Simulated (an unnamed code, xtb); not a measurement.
**Two structures of GeH4OS**

We compare I, a singlet given by its coordinates, with II, a singlet given by its coordinates. Both are gas-phase species (loosely bound parts included), relaxed with r2SCAN-D4/def2-TZVP.

I (Å):

```xyz
7

Ge   -0.2360   -1.4057    0.3458
O     0.3539   -0.9416   -1.3192
S    -1.1114    1.2275    0.6335
H     1.0715   -0.8054    1.0494
H    -0.1098    1.4684   -0.2313
H    -0.2464   -1.2996   -1.9825
H    -0.3487    1.5403    1.6951
```

Close contacts (Å): Ge1–O2 1.83, Ge1–S3 2.79, Ge1–H4 1.60, O2–H6 0.96, S3–H5 1.34, S3–H7 1.34.

II (Å):

```xyz
7

Ge    0.6223   -1.1909    0.9205
O    -0.7568   -1.2049   -0.2680
S     1.4581    1.2809    0.2030
H    -1.5410   -0.7628    0.0727
H     0.2512    1.7064   -0.2092
H    -0.1333   -0.3398    2.0682
H     1.8174    0.9306   -1.0444
```

Close contacts (Å): Ge1–O2 1.82, Ge1–S3 2.71, Ge1–H6 1.62, O2–H4 0.96, S3–H5 1.34, S3–H7 1.34.

Problem. Estimate E(II) − E(I) at the level CCSD(T)/def2-TZVP.

Solution. Too close to call at this level: CCSD(T)/def2-TZVP gives E(II) − E(I) = −0.003 eV.

Level by level:

```tsv
level	geometry	E(II) − E(I) (eV)	departure from the last row (eV)	job, with rough time for the two
r2SCAN-D4/def2-TZVP	r2SCAN-D4/def2-TZVP	−0.017	−0.014	optimisation, 86 s
HF/def2-TZVP	r2SCAN-D4/def2-TZVP	−0.016	−0.013	part of the CCSD(T) run
MP2/def2-TZVP	r2SCAN-D4/def2-TZVP	−0.008	−0.006	part of the CCSD(T) run
CCSD(T)/def2-TZVP	r2SCAN-D4/def2-TZVP	−0.003		single point, 33 s
```

The largest departure from CCSD(T)/def2-TZVP is that of r2SCAN-D4/def2-TZVP, 0.014 eV. Levels run at GFN2-xTB geometries aren't shown.

With harmonic frequencies from r2SCAN-D4/def2-TZVP (ideal gas, rigid rotor, one conformer each, 1000 K, 1 atm): on the last row, ΔE + ΔZPE = −0.006, ΔH = −0.006, ΔG = +0.041 eV.

The correlated steps freeze 15 core orbitals; the filled d shell of Ge is correlated, in a basis made for valence electrons. Run with the unnamed code; the last row on 2 threads of Intel(R) Xeon(R) Platinum 8259CL CPU @ 2.50GHz (Skylake/Cascade Lake) on a shared host.
